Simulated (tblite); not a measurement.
Species: C5H14NPSSi.
Numbering: `[CH3:1][C@@H:2]1[C@@H:3]([SiH3:4])[P@@:5]1(=[S:6])[N:7]([CH3:8])[CH3:9]` (hydrogens: H10, H11, H12 on C1; H13 on C2; H14 on C3; H15, H16, H17 on Si4; H18, H19, H20 on C8; H21, H22, H23 on C9)

Geometry (GFN2-xTB, Å), atoms numbered from 1 in this order:
```xyz
23
C5H14NPSSi angstrom
C     -2.289   -1.781   -0.453
C     -1.287   -0.829    0.143
C     -1.286    0.644   -0.373
Si    -1.313    2.034    0.901
P      0.176   -0.330   -0.813
S      0.668   -0.932   -2.601
N      1.375    0.045    0.338
C      2.196    1.179   -0.057
C      2.175   -1.114    0.704
H     -2.215   -1.770   -1.541
H     -2.108   -2.799   -0.110
H     -3.303   -1.497   -0.170
H     -1.156   -0.919    1.216
H     -1.944    0.785   -1.227
H     -2.689    2.109    1.399
H     -0.400    1.727    1.999
H     -0.931    3.280    0.236
H      2.790    1.497    0.802
H      1.542    1.996   -0.362
H      2.872    0.940   -0.886
H      2.774   -0.863    1.581
H      2.845   -1.436   -0.101
H      1.504   -1.938    0.951
```

Computed with GFN2-xTB (tblite): harmonic, unscaled wavenumbers at the GFN2-xTB geometry, gas phase. This tight-binding method is rough: wavenumbers can miss measured ones by several per cent, in bad cases by 10 to 20. Modes of hydrogen on silicon can be 10 to 20 % off. One conformer, not necessarily the lowest.

Harmonic wavenumbers (cm⁻¹): 64.7, 74.1, 98.5, 109.0, 110.2, 123.8, 131.5, 178.7, 203.3, 219.0, 237.7, 259.8, 313.5, 340.5, 380.1, 384.9, 508.0, 535.7, 565.2, 673.4, 720.5, 761.7, 774.0, 783.2, 791.8, 794.6, 938.1, 939.8, 962.3, 978.0, 1037.3, 1069.7, 1072.6, 1094.5, 1130.3, 1134.1, 1174.3, 1183.0, 1230.5, 1293.1, 1404.1, 1409.9, 1413.7, 1464.7, 1474.8, 1480.4, 1484.6, 1488.3, 1488.5, 2256.9, 2261.5, 2293.7, 2913.9, 2914.9, 2982.4, 2988.1, 2990.0, 2995.8, 2999.0, 3001.5, 3002.4, 3010.2, 3019.9.

A = 1098, B = 870.7, C = 647.3 MHz; mass 179.035 u (most abundant isotopes); point group C1, symmetry number 1.

Question: Zero-point energy?

Answer: Half the sum of the wavenumbers: 39057 cm⁻¹ = 111.67 kcal/mol.

Question: What is S at 298.15 K and 1 bar for an ideal gas of classical rigid rotors and harmonic oscillators?

Answer: Translation 41.48, rotation 30.63, vibration 43.45: S = 115.6 cal/(mol K).

Question: And Cp and H(298.15 K) − H(0)?

Answer: Cp = 50.51 cal/(mol K), of which vibrations give 42.56 (their classical limit is 63 R = 125.2); H(298.15 K) − H(0) = 9.22 kcal/mol without the zero-point energy, 6.85 from vibrations.

Question: Blend soft modes into free rotors: weight 1/[1 + (100 cm⁻¹/ν̃)⁴] for the oscillator and the rest for a rotor with moment μB/(μ + B), μ = h/(8π²ν), B = 10⁻⁴⁴ kg m². What vibrational entropy results?

Answer: 40.99 cal/(mol K) in place of 43.45, which changes −T·S at 298.15 K by +0.73 kcal/mol.

Question: What must be added to the electronic energy to get the Gibbs energy at 298.15 K and 1 bar?

Answer: ZPE + [H(298.15 K) − H(0)] − T·S = 111.67 + 9.22 − 34.46 = 86.43 kcal/mol.

Question: How do the functions run with temperature in this model?

Answer: 
```json
{"T (K)": "150", "S (cal/(mol K))": "87.7", "Cp (cal/(mol K))": "32.6", "H − H(0) (kcal/mol)": "3.06", "G − H(0) (kcal/mol)": "-10.10", "ln q(vib)": "4.34"}
{"T (K)": "250", "S (cal/(mol K))": "107.2", "Cp (cal/(mol K))": "44.7", "H − H(0) (kcal/mol)": "6.92", "G − H(0) (kcal/mol)": "-19.87", "ln q(vib)": "8.42"}
{"T (K)": "400", "S (cal/(mol K))": "132.1", "Cp (cal/(mol K))": "62.0", "H − H(0) (kcal/mol)": "14.96", "G − H(0) (kcal/mol)": "-37.86", "ln q(vib)": "14.17"}
{"T (K)": "600", "S (cal/(mol K))": "160.8", "Cp (cal/(mol K))": "79.8", "H − H(0) (kcal/mol)": "29.25", "G − H(0) (kcal/mol)": "-67.22", "ln q(vib)": "21.29"}
{"T (K)": "900", "S (cal/(mol K))": "196.7", "Cp (cal/(mol K))": "97.2", "H − H(0) (kcal/mol)": "56.00", "G − H(0) (kcal/mol)": "-121.03", "ln q(vib)": "30.96"}
```

q(vib) and H(0) count from the zero-point level.

Hindered rotation and anharmonicity are outside this model. Other conformers, if any are populated, would add a mixing term that is left out. The structure is chiral; the term R ln 2 for an equal mix with its mirror image is left out.
